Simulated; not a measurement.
The numbers below are computed, except where a source is named.
Ionisation ladder of silver, from Ag to Ag8+. Each ion is in the ground configuration listed by NIST, and IE = E(next ion) - E(this ion). Code: a radial shooting solver on a logarithmic mesh with Libxc functionals. Model: scalar-relativistic Kohn-Sham, PBE, spin-unpolarised, spherical densities, finite nucleus; Fermi nuclear charge, rms radius 4.5454 fm.

\begin{tabular}{lrrrrrrrrr}
species & configuration & E (hartree) & IE, Delta-SCF (eV) & -e(HOMO) (eV) & HOMO & <r> HOMO (bohr) & IE, NIST (eV) & kind & error (eV) \\ \hline
Ag & [Kr] 4d10 5s1 & -5315.92520 & 7.757 & 4.405 & 5s & 3.17 & 7.576 & exp. & +0.181 \\
Ag+ & [Kr] 4d10 & -5315.64014 & 22.114 & 15.639 & 4d & 1.39 & 21.484 & exp. & +0.630 \\
Ag2+ & [Kr] 4d9 & -5314.82746 & 36.193 & 28.891 & 4d & 1.31 & 34.8 & semi-emp. & +1.393 \\
Ag3+ & [Kr] 4d8 & -5313.49739 & 51.716 & 43.741 & 4d & 1.25 & 49 & theory & +2.716 \\
Ag4+ & [Kr] 4d7 & -5311.59686 & 68.459 & 59.907 & 4d & 1.20 & 65 & theory & +3.459 \\
Ag5+ & [Kr] 4d6 & -5309.08103 & 86.275 & 77.210 & 4d & 1.16 & 82 & theory & +4.275 \\
Ag6+ & [Kr] 4d5 & -5305.91047 & 105.06 & 95.529 & 4d & 1.12 & 106 & theory & -0.9 \\
Ag7+ & [Kr] 4d4 & -5302.04957 & 124.74 & 114.78 & 4d & 1.09 & 125 & theory & -0.3 \\
Ag8+ & [Kr] 4d3 & -5297.46555 & 145.25 & 134.88 & 4d & 1.06 & 145 & theory & +0.1 \\
\end{tabular}

Reference values: NIST Atomic Spectra Database (exp. = measured, semi-emp. = semi-empirical, theory = theoretical value adopted there). The ionisation energy per charge of the ion left behind rises most, in proportion, at Ag+ ([Kr] 4d10), from 7.757 to 11.057 eV. Against the entries that are not theoretical the mean signed error is +3.1 % and the largest +4.0 %. Spin polarisation and multiplet splitting are left out, so open shells lie too high by an amount that depends on their filling.

Beside tabulated values, note that spin-unpolarised runs miss the spin-polarisation part of the exchange energy of open shells.

Time and hardware: 10 timed runs behind this needed 0.13 to 5.3 s of wall time each (median 0.13 s), on one thread (processor not recorded).
